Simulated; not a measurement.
Saddle point of CH₁₆O₂Si₅, closed shell (Si₄H₁₀O ([OH][Si]([SiH3])([SiH3])[SiH3]) + CH₆OSi ([CH3][O][SiH3]) → Si₅H₁₂O ([SiH3][O][Si]([SiH3])([SiH3])[SiH3]) + CH₄O ([CH3][OH]); bonds formed: Si1–O5, O2–H4; bonds broken: Si1–O2, H4–O5), PBE0-D4/def2-TZVP structure:

```
atom    x (Å)    y (Å)    z (Å)
 Si1  -1.0344  -0.0611  -2.0154
  O2  -2.3170   0.7137  -0.9976
  C3  -2.9721   1.9262  -1.3325
  H4  -1.5991   0.5777  -0.1506
  O5  -0.4902  -0.0709  -0.1150
 Si6   0.8359  -0.4793   0.7690
 Si7   2.3892  -1.6881  -0.5110
 Si8   1.9207   1.4351   1.5860
 Si9   0.2333  -1.8105   2.6039
 H10  -0.9297  -1.5403  -2.0373
 H11  -1.8583   0.1997  -3.2563
 H12   0.1931   0.7144  -2.3370
 H13  -2.3185   2.7828  -1.1521
 H14  -3.8748   2.0125  -0.7284
 H15  -3.2382   1.8876  -2.3894
 H16   1.8204  -2.9707  -1.0081
 H17   3.5509  -1.9966   0.3698
 H18   2.8790  -0.9030  -1.6772
 H19   3.0609   1.0376   2.4574
 H20   0.9830   2.2670   2.3932
 H21   2.4441   2.2806   0.4770
 H22  -0.4025  -3.0823   2.1624
 H23  -0.7259  -1.0941   3.4911
 H24   1.4501  -2.1379   3.3980
```

Energies are electronic, without zero-point energy. Barriers and step energies count from the start structure reached by relaxing down the imaginary mode; all methods use the PBE0-D4 structures, on which another method's saddle can fall below an end. Basis: def2-TZVPP, with def2-QZVPP for the basis limit; cores frozen in the correlated methods. B3LYP uses VWN-RPA correlation. Extrapolation: Hartree–Fock as exp(−7.88 √X), correlation as X^−2.97.

| method | barrier (kJ/mol) | step energy (kJ/mol) |
| --- | --- | --- |
| SPW92 | 67.5 | 8.2 |
| PBE-D4 | 98.3 | 1.4 |
| BLYP-D4 | ? | 0.2 |
| r2SCAN-D4 | 104.8 | 0.3 |
| B97M-V | 119.2 | -0.2 |
| PBE0-D4 | 106.7 | -0.9 |
| B3LYP-D4 | ? | -1.3 |
| r2SCAN0-D4 | 110.4 | -1.1 |
| BHLYP-D4 | 128.4 | -4.1 |
| CAM-B3LYP-D4 | 116.8 | -0.2 |
| wB97X-V | 116.7 | -1.0 |
| wB97M-V | ? | -0.7 |
| B2PLYP | 117.8 | -0.1 |
| PBE-QIDH | 109.5 | -1.0 |
| RPA on PBE | 117.6 | -2.5 |
| HF | 165.4 | -6.7 |
| MP2 | 109.7 | -0.6 |
| CCSD | 124.5 | -3.0 |
| CCSD(T) | 116.6 | -1.8 |

(1) Fill in the withheld barriers. (An estimate is asked for; the value comes from the calculation.)

No T1 diagnostic of these runs exceeds 0.014.

## Answers

(1) By the calculation: B3LYP-D4 118.3; BLYP-D4 113.1; wB97M-V 113.1 kJ/mol. Each is the energy of the saddle less that of the start structure, by the same method.

For comparison, the barrier by CCSD(T) at an estimated basis limit (MP2 extrapolated from triple and quadruple zeta, plus CCSD(T) − MP2 in triple zeta) is 116.0 kJ/mol.

Labels in which every atom is bracketed show which atoms are joined, not bond orders.

For scale, one of the runs: CCSD(T)/def2-TZVPP, 527 basis functions, launched by `dft run in.yaml --threads 4 --pin off --events-out ev --progress --plain --max-ram 41984MiB --backend cuda --devices 0, --max-vram 37GiB`. Time: 45 s of wall clock on 4 CPU threads of an AMD EPYC 7R13 and a share of one NVIDIA H100; the host was shared. Peak host memory: 2.5 GiB.
